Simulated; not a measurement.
C₂H₂F₂HfO (`C#[C][Hf]([OH])([F])[F]`), 8 atoms. Charge 0, multiplicity 1. Correlated methods include outer-core shells of Hf, which these sets cover unevenly. Hf takes the def2 core potential. All runs use 4 threads of an Arm Neoverse V2 on a shared host. Correlated methods freeze the cores.

(1) Give the basis size and wall time and peak host memory of each of these runs. RKS HSE06 (plane-wave form)-D4/def2-TZVPP energy; RKS PBE0-D4/def2-QZVPP energy; RHF-CCSD(T)/def2-SVP energy; RKS PBE0-D4/def2-TZVP frequencies; RKS B3LYP-D4/def2-TZVPP energy and forces; direct RPA on PBE orbitals/def2-TZVPP energy; RKS B97M-V/def2-TZVPP energy; RHF-MP2/def2-QZVPP energy; RKS PBE-D4/def2-TZVPP energy and forces; RKS PBE0-D4/def2-TZVP relaxation (12 steps); RKS PBE0-D4/def2-SVP energy; RHF-CCSD(T)/def2-TZVPP energy. (Estimate.)

Results:

(1) The calculation gave: Other jobs shared the machine, so times are rough.

```
                                    level                    job  functions  wall time  peak host memory (GiB)
                     RKS PBE0-D4/def2-SVP                 energy        112      1.1 s                    0.45
                    RKS PBE-D4/def2-TZVPP      energy and forces        239      2.4 s                    0.29
RKS HSE06 (plane-wave form)-D4/def2-TZVPP                 energy        239        3 s                    0.59
                  RKS B3LYP-D4/def2-TZVPP      energy and forces        239      4.3 s                    0.62
                   RKS PBE0-D4/def2-QZVPP                 energy        426        6 s                     1.3
    direct RPA on PBE orbitals/def2-TZVPP                 energy        239        6 s                    0.62
                    RKS B97M-V/def2-TZVPP                 energy        239        8 s                    0.41
                     RHF-CCSD(T)/def2-SVP                 energy        112       13 s                    0.72
                       RHF-MP2/def2-QZVPP                 energy        426       14 s                       2
                    RKS PBE0-D4/def2-TZVP  relaxation (12 steps)        207       40 s                    0.51
                    RKS PBE0-D4/def2-TZVP            frequencies        207      110 s                    0.51
                   RHF-CCSD(T)/def2-TZVPP                 energy        239    4.4 min                     5.6
```

B3LYP here is the variant with VWN-RPA as its local correlation; programs differ in this.
